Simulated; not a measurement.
Relaxed structures of CH$_{3}$OSSi (charge +1), singlet (PBE0-D4/def2-TZVP; forces vanish, vibrations not checked; lower isomers may exist, and structures with a doubtful reference or unclear bonds are left out; Å). Basis: def2-TZVPP; cores frozen in the correlated methods.

Question: Rank them by CCSD(T) energy, lowest first, and give each one's height above the lowest. Links in brackets join atoms within 1.22 times the sum of their covalent radii (1.1 for two metals). (An estimate is asked for; the value comes from the calculation.)
A.
CH₃OSSi ([CH2][Si][S][OH]), total charge +1
```
7
angstrom
C -0.9570 1.2120 0.5970
Si -0.4902 0.4632 -0.8821
O 1.1286 -1.8375 -0.0062
S 0.6228 -1.2008 -1.4059
H -0.5408 2.1820 0.8709
H -1.9442 1.0000 1.0107
H 2.0702 -1.6427 0.1291
```
B.
CH₃OSSi ([CH2][Si][O][SH]), total charge +1
```
7
angstrom
C -1.1037 1.3371 0.6713
Si -0.3688 0.3098 -0.5185
O 0.6516 -0.8504 -0.7008
S 1.7177 -1.8659 0.1369
H -0.8336 2.3944 0.5855
H -2.1768 1.1716 0.8104
H 2.1136 -2.4965 -0.9848
```
C.
CH₃OSSi ([SiH2][C][O][SH]), total charge +1
```
7
angstrom
C -0.1564 0.1380 -0.1841
Si -1.1717 1.3671 0.4344
O 0.5183 -0.7030 -0.7260
S 1.6464 -1.7809 0.1503
H -0.5528 2.6947 0.5139
H -2.5069 0.9158 0.8416
H 1.9844 -2.3665 -1.0144
```

Answer: The calculation gives: A (0.00 kcal/mol), B (2.04 kcal/mol), C (33.14 kcal/mol). Heights count from the lowest.

No T1 diagnostic of these runs exceeds 0.027. The T1 diagnostic is large here, which may signal multireference character or strong orbital relaxation, so CCSD(T) is less sure. The restricted Hartree–Fock reference is unstable towards an unrestricted one at one or more of these structures. A large double-excitation amplitude points to some diradical character; no triplet was computed.

For scale, one of the runs: CCSD(T)/def2-TZVPP, 188 basis functions, launched by `dft run in.yaml --threads 2 --pin off --events-out ev --progress --plain --max-ram 4352MiB`. Hardware: 2 CPU threads of an Arm Neoverse V1, shared host. Wall time 61 s; peak host memory 1.8 GiB.
